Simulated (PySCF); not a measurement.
These compounds are isomers of formula C6H6F2O.

A. `InChI=1S/C6H6F2O/c1-4-2-3-5(7)9-6(4)8/h3H,2H2,1H3`
B. `InChI=1S/C6H6F2O/c1-2-6(5(8)9)3-4(6)7/h2,4H,1,3H2/t4-,6-/m1/s1`
C. `C=C1C=C(OC(F)F)C1`

Spectrum 1. ¹H NMR (300 MHz, computed): δ 4.35 (m, 1H), 2.97 (m, 2H), 1.72 (s, 3H). ¹³C{¹H} NMR (computed): δ 165.4 (C), 160.4 (C), 87.9 (C), 78.4 (CH), 31.1 (CH2), 15.3 (CH3).

Spectrum 2. ¹H NMR (300 MHz, computed): δ 6.75 (m, 1H), 5.41 (s, 1H), 5.19 (br s, 1H), 4.93 (br s, 1H), 3.28 (s, 2H). ¹³C{¹H} NMR (computed): δ 164.9 (C), 143.5 (C), 122.2 (CH), 116.0 (CH), 103.4 (CH2), 42.5 (CH2).

Spectrum 3. ¹H NMR (300 MHz, computed): δ 6.12 (m, 1H), 6.10 (m, 1H), 6.06 (m, 1H), 4.85 (m, 1H), 1.98 (m, 1H), 1.30 (m, 1H). ¹³C{¹H} NMR (computed): δ 173.4 (C), 135.9 (CH), 132.0 (CH2), 83.6 (CH), 31.1 (C), 27.3 (CH2).

Theory: coordinates at the GFN2-xTB level, σ from GIAO-PBE0/pcSseg-1, in PySCF 2.14.0 with density-fitted response routines (non-relativistic Hamiltonian, fast rotation and ring inversion assumed for equivalent nuclei, one conformer, isolated molecule).

δ = σ(ref) − σ, references computed at the same level: ¹H (31.72 ppm), ¹³C (186.93 ppm) against TMS. Splittings of carbon signals by F and P are missing where no couplings were computed. Where no couplings were computed, multiplicities follow the n + 1 count of equivalent neighbours, and m marks all less simple cases (inequivalent or close neighbours, rings, F or P nearby). Shifts are as computed. Against solution values, carbons near 30 ppm lie about +3 ppm off and those near 130 ppm about +5 ppm. Of 1211 compounds with measured shifts, 218 miss one by over three times the rms of a fit or turn the order of signals round; such compounds aren't used in these exercises.

Q: Match each spectrum to its structure.

A: 1–A, 2–C, 3–B.

- Spectrum 1 (A): 6 ¹³C signals; δC 165.4 is an alkene carbon bearing oxygen; δC 160.4 is an alkene carbon bearing oxygen.
- Spectrum 2 (C): 6 ¹³C signals; δC 164.9 is an alkene carbon bearing oxygen; δC 143.5 is a fully substituted alkene carbon.
- Spectrum 3 (B): 6 ¹³C signals; δC 135.9 is an alkene CH; δC 132.0 is a terminal =CH2 carbon.

Run times: 3 timed runs behind this (PBE0/pcSseg-1 NMR shielding; inputs of 15 atoms) took 25 to 44 s of wall time each, on one thread of various Arm Neoverse processors. The hosts were shared, so the times are rough.
